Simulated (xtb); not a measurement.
xtb input (GFN2-xTB):

```bash
xtb mol.xyz --gfn 2 --ohess tight --chrg -1 --uhf 0
```
mol.xyz:
```
4

Si    -0.18377657    -0.30301628    -0.29435470
F     -0.88676918     1.16472737    -0.35429035
Cl     1.76160967     0.03460506    -0.23923917
H     -0.70527932    -0.89599670     0.93181974
```

Output:

```
           -------------------------------------------------
          |                Calculation Setup                |
           -------------------------------------------------

           -------------------------------------------------
          |                 G F N 2 - x T B                 |
           -------------------------------------------------

        Reference                      10.1021/acs.jctc.8b01176
      * Hamiltonian:
        H0-scaling (s, p, d)           1.850000    2.230000    2.230000
        zeta-weighting                 0.500000
      * Dispersion:
        s8                             2.700000
        a1                             0.520000
        a2                             5.000000
        s9                             5.000000
      * Repulsion:
        kExp                           1.500000    1.000000
        rExp                           1.000000
      * Coulomb:
        alpha                          2.000000
        third order                    shell-resolved
        anisotropic                    true
        a3                             3.000000
        a5                             4.000000
        cn-shift                       1.200000
        cn-exp                         4.000000
        max-rad                        5.000000

          ...................................................
          :                      SETUP                      :
          :.................................................:
          :  # basis functions                  25          :
          :  # atomic orbitals                  23          :
          :  # shells                            9          :
          :  # electrons                        20          :
          :  max. iterations                   250          :
          :  Hamiltonian                  GFN2-xTB          :
          :  restarted?                      false          :
          :  GBSA solvation                  false          :
          :  PC potential                    false          :
          :  electronic temp.          300.0000000     K    :
          :  accuracy                    1.0000000          :
          :  -> integral cutoff          0.2500000E+02      :
          :  -> integral neglect         0.1000000E-07      :
          :  -> SCF convergence          0.1000000E-05 Eh   :
          :  -> wf. convergence          0.1000000E-03 e    :
          :  Broyden damping             0.4000000          :
          :  net charge                         -1          :
          :  unpaired electrons                  0          :
          ...................................................

 iter      E             dE          RMSdq      gap      omega  full diag
   1    -11.7798756 -0.117799E+02  0.163E+01    3.68       0.0  T
   2    -11.7859515 -0.607591E-02  0.102E+01    3.89       1.0  T
   3    -11.7876409 -0.168939E-02  0.239E+00    4.05       1.0  T
   4    -11.7878254 -0.184448E-03  0.595E-01    4.11       1.0  T
   5    -11.7878677 -0.422965E-04  0.375E-01    4.11       1.0  T
   6    -11.7878859 -0.182567E-04  0.905E-02    4.10       1.0  T
[...]
 q only:       -1.913      -0.864      -0.246
   full:       -1.450      -0.311       0.635       4.099
molecular quadrupole (traceless):
                xx          xy          yy          xz          yz          zz
 q only:       -9.514       2.068       3.497       1.345       1.782       6.018
  q+dip:       -9.288       1.502       2.958      -0.191      -0.123       6.330
   full:       -6.925       1.685       2.982      -0.147      -1.374       3.943

           -------------------------------------------------
          |                Geometry Summary                 |
           -------------------------------------------------

      molecular mass/u    :       83.5447802
   center of mass at/Å    :        0.4612910       0.1251540      -0.2716875
  moments of inertia/u·Å² :        0.2839837E+02   0.1391193E+03   0.1632688E+03
rotational constants/cm⁻¹ :        0.5936126E+00   0.1211740E+00   0.1032508E+00

 * 1 selected distances

     #   Z          #   Z                                           value/Å
     1  14 Si       4   1 H                                       1.4900955 (max)

 * 1 distinct bonds (by element types)

   Z      Z             #   av. dist./Å        max./Å        min./Å
   1 H   14 Si          1     1.4900955     1.4900955     1.4900955

           -------------------------------------------------
          |               Frequency Printout                |
           -------------------------------------------------
 projected vibrational frequencies (cm⁻¹)
eigval :       -0.00    -0.00    -0.00     0.00     0.00     0.00
eigval :      132.42   231.62   588.75   638.38   769.50  1943.46
 reduced masses (amu)
   1: 25.25   2: 23.44   3: 23.18   4: 28.58   5: 30.39   6: 34.07   7: 26.50   8: 28.69
   9: 22.33  10:  3.25  11:  3.05  12:  1.91
 IR intensities (km·mol⁻¹)
   1:  0.77   2:  6.51   3:  2.65   4:  4.63   5: 11.62   6: 10.72   7: 10.69   8:121.40
   9:208.59  10:142.50  11:118.81  12:616.30
 Raman intensities (Ä⁴*amu⁻¹)
   1:  0.00   2:  0.00   3:  0.00   4:  0.00   5:  0.00   6:  0.00   7:  0.00   8:  0.00
   9:  0.00  10:  0.00  11:  0.00  12:  0.00
 output can be read by thermo (or use thermo option).
 writing <g98.out> molden fake output.
 recommended (thermochemical) frequency scaling factor: 1.0
           -------------------------------------------------
          |             Thermodynamic Functions             |
           -------------------------------------------------

c1  symmetry found (for desy threshold:  0.10E+00) used in thermo

          ...................................................
          :                      SETUP                      :
          :.................................................:
          :  # frequencies                           6      :
          :  # imaginary freq.                       0      :
          :  linear?                             false      :
Note: The following floating-point exceptions are signalling: IEEE_UNDERFLOW_FLAG IEEE_DENORMAL
normal termination of xtb
          :  only rotor calc.                    false      :
          :  symmetry                               c1      :
          :  rotational number                       1      :
          :  scaling factor                  1.0000000      :
          :  rotor cutoff                   50.0000000 cm⁻¹ :
          :  imag. cutoff                  -20.0000000 cm⁻¹ :
          :.................................................:

    mode    ω/cm⁻¹     T·S(HO)/kcal·mol⁻¹    T·S(FR)/kcal·mol⁻¹   T·S(vib)
   ------------------------------------------------------------------------
       1    132.42    -0.86780 ( 98.01%)    -0.76769 (  1.99%)    -0.86581
       2    231.62    -0.55646 ( 99.78%)    -0.60220 (  0.22%)    -0.55656
   ------------------------------------------------------------------------

   temp. (K)  partition function   enthalpy   heat capacity  entropy
                                   cal/mol     cal/K/mol   cal/K/mol   J/K/mol
 298.15  VIB   3.59                  992.720      6.418      5.864
         ROT  0.614E+05              888.752      2.981     24.889
         INT  0.220E+06             1881.473      9.399     30.753
         TR   0.739E+27             1481.254      4.968     39.164
         TOT                        3362.7266    14.3671    69.9173   292.5340

       T/K    H(0)-H(T)+PV         H(T)/Eh          T*S/Eh         G(T)/Eh
   ------------------------------------------------------------------------
    298.15    0.535885E-02    0.151644E-01    0.332200E-01   -0.180556E-01
   ------------------------------------------------------------------------

         :::::::::::::::::::::::::::::::::::::::::::::::::::::
         ::                  THERMODYNAMIC                  ::
         :::::::::::::::::::::::::::::::::::::::::::::::::::::
         :: total free energy         -11.802821901803 Eh   ::
         ::.................................................::
         :: total energy              -11.784766315695 Eh   ::
         :: zero point energy           0.009805538103 Eh   ::
         :: G(RRHO) w/o ZPVE           -0.027861124211 Eh   ::
         :: G(RRHO) contrib.           -0.018055586109 Eh   ::
         :::::::::::::::::::::::::::::::::::::::::::::::::::::

optimized geometry written to: xtbopt.xyz

           -------------------------------------------------
          | TOTAL ENERGY              -11.784766315695 Eh   |
          | TOTAL ENTHALPY            -11.769601931620 Eh   |
          | TOTAL FREE ENERGY         -11.802821901803 Eh   |
          | GRADIENT NORM               0.000081931498 Eh/α |
          | HOMO-LUMO GAP               3.633111438386 eV   |
           -------------------------------------------------

------------------------------------------------------------------------
------------------------------------------------------------------------
 total:
 SCF:
 ANC optimizer:
 analytical hessian:
```
